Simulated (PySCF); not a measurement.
C$_{4}$H$_{10}$As (SMILES CC(C)(C)[AsH]), doublet, at a GFN2-xTB geometry. Base run: PySCF with HF/6-31G.

PySCF was given this input:
```python
from pyscf import gto, scf

mol = gto.Mole()
mol.atom = '''
    C    -0.65911619    1.09436403    1.46604525
    C    -0.60916152   -0.09829402    0.51516380
    C    -0.38792113   -1.37923427    1.31475682
    C    -1.92537686   -0.19577019   -0.25048770
    As    0.88882619    0.14725814   -0.81441919
    H    -1.47490778    0.98134445    2.18134341
    H    -0.81725212    2.02143534    0.91361389
    H     0.27335126    1.18144945    2.02371469
    H    -0.34948175   -2.24514678    0.65266427
    H    -1.19935885   -1.53196591    2.02762614
    H     0.54863950   -1.32948309    1.87014285
    H    -1.90795456   -1.04277883   -0.93747161
    H    -2.10028033    0.71144447   -0.83018107
    H    -2.76390177   -0.32954047    0.43357062
    H     1.94933619    0.19732951    0.26794118
'''
mol.basis = '6-31g'
mol.spin = 1
mol.verbose = 4
mol.build()

mf = scf.UHF(mol)
mf.kernel()
mf.analyze()
```

Variants of this job, named by their change:

```json
[
 {"change": "base", "ΔE vs base (mEh)": "0.000", "fitting functions": "-", "dipole (D)": "1.42"},
 {"change": "exchange = seminumerical (SGX) (with mf = sgx.sgx_fit(mf, auxbasis='def2-universal-jfit'); with mf.with_df.dfj = True)", "ΔE vs base (mEh)": "-0.324", "fitting functions": "364", "dipole (D)": "1.42"},
 {"change": "auxbasis = cc-pvqz-jkfit", "ΔE vs base (mEh)": "0.070", "fitting functions": "1152", "dipole (D)": "1.42"},
 {"change": "auxbasis = even-tempered beta=3.0", "ΔE vs base (mEh)": "3.828", "fitting functions": "434", "dipole (D)": "1.45"},
 {"change": "auxbasis = def2-universal-jkfit", "ΔE vs base (mEh)": "0.197", "fitting functions": "746", "dipole (D)": "1.42"},
 {"change": "auxbasis = def2-universal-jfit", "ΔE vs base (mEh)": "22576.8", "fitting functions": "364", "dipole (D)": "1.46"},
 {"change": "only_dfj = on; auxbasis = def2-universal-jfit", "ΔE vs base (mEh)": "-0.331", "fitting functions": "364", "dipole (D)": "1.42"},
 {"change": "auxbasis = even-tempered beta=1.6", "ΔE vs base (mEh)": "-1.700", "fitting functions": "949", "dipole (D)": "1.44"},
 {"change": "auxbasis = cc-pvdz-jkfit", "ΔE vs base (mEh)": "587.9", "fitting functions": "681", "dipole (D)": "1.43"},
 {"change": "auxbasis = cc-pvtz-ri", "ΔE vs base (mEh)": "-2363.6", "fitting functions": "790", "dipole (D)": "1.37"}
]
```

A fitting set is made for a task (jfit for Coulomb, jkfit for Coulomb and exchange, ri for correlation) and for a family of orbital bases.

Open shells are given as the SCF converged; they aren't shown to be the lowest states, and a large step between rows can be another state.
